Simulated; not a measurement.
Ru(C5H4Me)(CO)2(CN) (C9H7NO2Ru). Charge 0, multiplicity 1. Geometry r2SCAN-D4/def2-SVP, basis def2-TZVP.

| run | HOMO (eV) | LUMO (eV) |
| --- | --- | --- |
| A | -7.37 | -1.32 |
| B | -6.06 | -2.39 |
| C | -7.21 | -1.41 |
| D | -6.25 | -2.25 |
| E | -5.90 | -2.27 |

In the def2 sets Ru takes a core potential; there is no spin–orbit coupling.

Question: The runs used BLYP, PBE, PBE0, r2SCAN, r2SCAN0. Estimate which is which.

Answer: A r2SCAN0 (25 % exact exchange); B PBE (0 % exact exchange); C PBE0 (25 % exact exchange); D r2SCAN (0 % exact exchange); E BLYP (0 % exact exchange). Exact exchange lowers occupied and raises empty levels; among semilocal functionals meta-GGAs tend to open the gap a little, and such runs are hard to tell apart. The gap grows from 3.63 eV (BLYP) to 6.04 eV (r2SCAN0).

Cost: 5 timed runs behind this (inputs of 20 atoms) took 14 to 41 s of wall time each (median 25 s), on 4 threads of Arm Neoverse V2. Of these: r2SCAN-D4/def2-TZVP single point, 25 s. The hosts were shared, so the times are rough. The program was a development build.
